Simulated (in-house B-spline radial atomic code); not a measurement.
## Rf⁺: [Xe] 4f14 5d10 5f14 6s2 6p5 6d1 7s2 11s1 (an excited or competing configuration)

All numbers are computed (Dirac-Hartree-Fock, average of configuration; Fermi nucleus of rms radius 5.95324 fm) with a radial B-spline atomic code at the basis-set limit, not measured.

Z_r = [3n² - l(l+1)]/(2<r>); Z_e = n√(-2ε); the last column is Slater's effective charge. Values are occupation-weighted means over j. An effective charge above Z reflects the relativistic contraction of the inner shells.

```csv
shell,electrons,ε (eV),<r> (bohr),Z_r,Z_e,Slater
1s,2,-158090,0.01124,133.40,107.79,103.70
2s,2,-31248,0.04624,129.76,95.85,99.85
2p,6,-25457,0.04466,111.95,86.51,99.85
3s,2,-8300,0.1213,111.28,74.10,92.75
3p,6,-6691.5,0.1273,98.20,66.53,92.75
3d,10,-5222.5,0.1188,88.37,58.78,82.85
4s,2,-2328.8,0.2612,91.90,52.33,76.25
4p,6,-1791,0.2837,81.07,45.89,76.25
4d,10,-1242.2,0.2963,70.88,38.22,64.85
4f,14,-750.3,0.2849,63.18,29.70,53.45
5s,2,-586.6,0.5299,70.77,32.83,46.35
5p,6,-407.96,0.598,61.04,27.38,46.35
5d,10,-215.84,0.6931,49.78,19.91,32.85
6s,2,-110.31,1.146,47.12,17.08,14.70
6p,5,-63.52,1.417,37.39,12.96,14.70
5f,14,-48.152,0.9209,34.21,9.41,21.45
6d,1,-22.532,2.168,23.52,7.72,5.00
7s,2,-21.776,2.874,25.58,8.86,4.85
11s,1,-1.5031,27.28,6.65,3.66,2.00
```

The least bound orbital is 11s1/2 at -1.503 eV, and it is also the most diffuse (<r> = 27.28 bohr). The part-filled 6p shell lies below the filled 7s shell in orbital energy.

Spin-orbit splittings of the orbital energies (j = l + 1/2 above j = l - 1/2 when positive): 2p 7198 eV, 3p 1725 eV, 3d 318.3 eV, 4p 481.4 eV, 4d 83.74 eV, 4f 23.52 eV, 5p 127.5 eV, 5d 19.15 eV, 6p 23.13 eV, 5f 3.185 eV, 6d 1.057 eV.

For the 1s electron the small component carries 17.1 % of the norm, the zero-frequency Breit interaction raises the level by 793.9 eV, self-energy by 590.1 eV, and vacuum polarisation lowers it by 179.7 eV.

The run behind this took 4.3 s (wall time) on one thread (processor not recorded).
